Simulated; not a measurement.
`C[C](=O)[GaH2]` + NH₃ → `[NH2][GaH2]` + acetaldehyde at 298.15 K and 1 bar (ligand exchange at a Ga–C bond).

Calculated with an electronic-structure code (gas phase, PBE0-D4/def2-TZVP geometries, no zero-point term in ΔE). CCSD(T)/CBS is the MP2 limit (def2-TZVPP, def2-QZVPP) plus CCSD(T) − MP2 in def2-TZVPP, frozen cores. This one scheme is used for every species. For Ga outer-core shells are correlated without core-valence functions, which leaves a few kJ/mol of doubt a bond. Scalar relativity is left out up to krypton.

| species | CCSD(T)/CBS energy (Eh) | H − E (kJ/mol) | S (J/(mol·K)) |
| --- | --- | --- | --- |
| `C[C](=O)[GaH2]` | -2078.18620 | 173.5 | 335.6 |
| NH₃ | -56.50880 | 100.5 | 192.4 |
| `[NH2][GaH2]` | -1981.05479 | 115.2 | 263.8 |
| `CC=O` | -153.66816 | 158.5 | 262.1 |

H − E and S are ideal-gas, rigid-rotor, harmonic terms from PBE0-D4/def2-TZVP. 1 Eh = 2625.50 kJ/mol, R = 8.31446 J/(mol·K).

By hand: ΔE, ΔH, ΔS and ΔG.

ΔE = (-1981.05479) + (-153.66816) − (-2078.18620) − (-56.50880) = -0.02795 Eh = -73.4 kJ/mol. Δ(H − E) = 115.2 + 158.5 − 173.5 − 100.5 = -0.3, so ΔH = -73.7 kJ/mol. ΔS = 263.8 + 262.1 − 335.6 − 192.4 = -2.1 J/(mol·K). ΔG = -73.7 − 298.15 × (-2.1)/1000 = -73.1 kJ/mol.

By hand: the equilibrium constant, and the temperature at which ΔG would vanish if ΔH and ΔS stayed fixed.

log₁₀ K = −ΔG/(RT ln 10) = 12.8. ΔG = 0 at ΔH/ΔS = 35095 K, far beyond where these terms or the molecules hold.

The number of gas molecules stays the same, so ΔS is small and ΔH decides. A doubt of 5 kJ/mol in ΔE shifts log₁₀ K by 0.9 here. These are equilibria of isolated gas molecules and say nothing of rates. Largest T1 diagnostic: 0.017 (customary marks: 0.02 for closed shells, 0.045 for open ones).

Wall times of runs on species here (4 to 9 atoms): PBE0-D4/def2-TZVPP single point (4 runs), 0.45 to 3.8 s each on 2 to 4 threads; PBE0-D4/def2-TZVP relaxation (4 runs), 2.3 s to 1.7 min each on 2 to 4 threads; PBE0-D4/def2-TZVP vibrational analysis (4 runs), 7.5 s to 2.6 min each on 2 to 4 threads; MP2/def2-QZVPP single point, 27 s on 2 threads. They ran on various AMD EPYC and Arm Neoverse processors. The hosts were shared, so the times are rough. The program was a development build.
